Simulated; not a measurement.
The mean radii <r> (bohr) of the occupied orbitals of an atom or ion are listed with their occupations. All-electron calculation, non-relativistic Kohn-Sham, PBE, spin-polarised, spherical densities, point nucleus. Program: a radial shooting solver on a logarithmic mesh with Libxc functionals.

| orbital | occ. | <r> |
|---|---|---|
| 1s up | 1 | 0.01325 |
| 1s down | 1 | 0.01325 |
| 2s up | 1 | 0.05501 |
| 2s down | 1 | 0.05501 |
| 2p up | 3 | 0.04628 |
| 2p down | 3 | 0.04628 |
| 3s up | 1 | 0.1348 |
| 3s down | 1 | 0.1348 |
| 3p up | 3 | 0.1272 |
| 3p down | 3 | 0.1272 |
| 3d up | 5 | 0.1093 |
| 3d down | 5 | 0.1093 |
| 4s up | 1 | 0.2773 |
| 4s down | 1 | 0.2773 |
| 4p up | 3 | 0.2740 |
| 4p down | 3 | 0.2740 |
| 4d up | 5 | 0.2648 |
| 4d down | 5 | 0.2648 |
| 4f up | 7 | 0.2431 |
| 4f down | 7 | 0.2431 |
| 5s up | 1 | 0.5388 |
| 5s down | 1 | 0.5388 |
| 5p up | 3 | 0.5504 |
| 5p down | 3 | 0.5503 |
| 5d up | 5 | 0.5774 |
| 5d down | 5 | 0.5773 |
| 5f up | 7 | 0.6456 |
| 5f down | 7 | 0.6452 |
| 6s up | 1 | 1.106 |
| 6s down | 1 | 1.105 |
| 6p up | 3 | 1.185 |
| 6p down | 3 | 1.183 |
| 6d up | 5 | 1.429 |
| 6d down | 4 | 1.425 |
| 7p up | 1 | 2.707 |

Name the element and its charge. Open shells, if any, are filled with parallel spins first.

Answer. Z = 114, flerovium, charge +4: Fl4+ in [Rn] 5f14 6d9 7p1. The 1s radius gives Z: for a bare nucleus <r> = 1.5/Z, 0.01316 bohr for Z = 114, and screening makes it slightly larger (0.01325 here). The occupations add up to 110, and the charge is Z minus that.

The run behind this needed 0.27 s of wall time on one thread (processor not recorded).
